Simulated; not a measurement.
Ds5+, configuration [Rn] 5f14 6d5.

All-electron calculation, Dirac Kohn-Sham, LDA (Slater exchange, Perdew-Wang correlation), spin-unpolarised, spherical densities, point nucleus; open shells fill j = l - 1/2 first. Program: a radial shooting solver on a logarithmic mesh with Libxc functionals.

Energy parts (hartree):
| part | energy |
|---|---|
| total | -45166.7485 |
| kinetic | 64505.8214 |
| electron-nucleus | -124977.0915 |
| Hartree | 15960.0633 |
| exchange-correlation | -655.5417 |

Orbitals (lengths in bohr, moments of r in powers of bohr):
orbital  occ.  eigenvalue (hartree)       <r^4>  small-component weight
1s1/2       2             -6740.377   6.865e-08                1.99e-01
2s1/2       2             -1359.241   8.358e-06                4.89e-02
2p1/2       2             -1315.976   4.466e-06                4.90e-02
2p3/2       4             -955.0113  0.00001275                3.74e-02
3s1/2       2             -363.4071   0.0003018                1.71e-02
3p1/2       2             -344.2255   0.0002472                1.70e-02
3p3/2       4             -257.2736   0.0005266                1.36e-02
3d3/2       4             -230.0519   0.0003179                1.35e-02
3d5/2       6             -214.9292   0.0003856                1.28e-02
4s1/2       2             -104.0177    0.005711                6.62e-03
4p1/2       2             -95.05520    0.005578                6.50e-03
4p3/2       4             -70.46322     0.01072                5.16e-03
4d3/2       4             -57.31512     0.01022                4.94e-03
4d5/2       6             -53.29022     0.01198                4.66e-03
4f5/2       6             -35.99711    0.009972                4.31e-03
4f7/2       8             -34.82204     0.01073                4.20e-03
5s1/2       2             -27.96290     0.08411                2.48e-03
5p1/2       2             -24.07474     0.09345                2.36e-03
5p3/2       4             -17.11212      0.1801                1.82e-03
5d3/2       4             -11.68260      0.2442                1.58e-03
5d5/2       6             -10.69344      0.2899                1.47e-03
6s1/2       2              -6.58272       1.535                7.11e-04
6p1/2       2              -5.23878       2.095                6.15e-04
5f5/2       6              -4.35795      0.6983                1.03e-03
5f7/2       8              -4.15966      0.7724                9.87e-04
6p3/2       4              -3.83742       4.534                4.23e-04
6d3/2       4              -2.31751       11.36                2.69e-04
6d5/2       1              -2.18903       13.67                2.44e-04

The highest occupied level is 6d5/2 at -59.566 eV. For comparison, the ionisation energy in NIST's Atomic Spectra Database is 65 eV (theoretical). In exact Kohn-Sham theory the highest level is minus the ionisation energy, but local and semilocal functionals leave it too shallow, through self-interaction and a potential that decays too fast; potentials with the right tail come closer. The density falls to 0.001 e/bohr^3 at r = 3.20 bohr.

Beside tabulated values, note that spin-unpolarised runs miss the spin-polarisation part of the exchange energy of open shells.

Time and hardware: the calculation behind this took 0.2 s of wall time on one thread (processor not recorded).
